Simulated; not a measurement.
All-electron atom: Ca I in [Ne] 3s1.75 3p6 4s2 4p0.25 (fractional occupations, a model configuration). Method: scalar-relativistic Kohn-Sham, PBE, spin-polarised, spherical densities, point nucleus; open shells are filled with parallel spins first; computed with a radial shooting solver on a logarithmic mesh with Libxc functionals.

Radial electron density D(r) = 4 pi r^2 rho(r):

r (bohr),D(r) (e/bohr),spin D(r)
0.00439,1.145,0.00145
0.00507,1.482,0.00187
0.005809,1.883,0.00238
0.006708,2.415,0.00304
0.007686,3.039,0.00383
0.008876,3.853,0.00484
0.01017,4.788,0.00600
0.01174,5.979,0.00746
0.01346,7.308,0.00907
0.01554,8.942,0.0110
0.01795,10.80,0.0132
0.02056,12.74,0.0153
0.02374,14.93,0.0177
0.0272,17.05,0.0197
0.03142,19.20,0.0214
0.03599,21.01,0.0224
0.04157,22.50,0.0223
0.04763,23.34,0.0210
0.055,23.51,0.0182
0.06301,22.95,0.0143
0.07277,21.69,0.00938
0.08338,20.13,0.00513
0.09629,18.49,0.00267
0.1112,17.35,0.00434
0.1274,17.13,0.0113
0.1471,18.02,0.0250
0.1686,19.78,0.0426
0.1947,22.09,0.0619
0.223,23.91,0.0751
0.2576,24.60,0.0770
0.2951,23.52,0.0641
0.3408,20.51,0.0378
0.3905,16.44,0.0115
0.451,11.91,-0.00110
0.5208,8.286,0.0182
0.5967,6.392,0.0709
0.6891,6.035,0.154
0.7895,6.679,0.233
0.9118,7.463,0.285
1.045,7.590,0.287
1.206,6.797,0.240
1.382,5.388,0.171
1.596,3.704,0.0981
1.829,2.361,0.0496
2.112,1.427,0.0247
2.42,0.9799,0.0213
2.794,0.8037,0.0305
3.227,0.7448,0.0451
3.697,0.6765,0.0564
4.27,0.5479,0.0603
4.892,0.3922,0.0548
5.65,0.2363,0.0423
6.473,0.1273,0.0294
7.475,0.05729,0.0178
8.564,0.02358,0.00983
9.891,0.008006,0.00445
11.33,0.002533,0.00176
13.09,0.0006488,0.000533
14.99,0.0001538,0.000139

D(r) has 3 maxima, at r = 0.0528, 0.254, 0.996 bohr, and minima at 0.122, 0.662 bohr, inside which lie 2.15, 10.35 electrons.

Time and hardware: the calculation behind this took 0.18 s of wall time on one thread (processor not recorded).
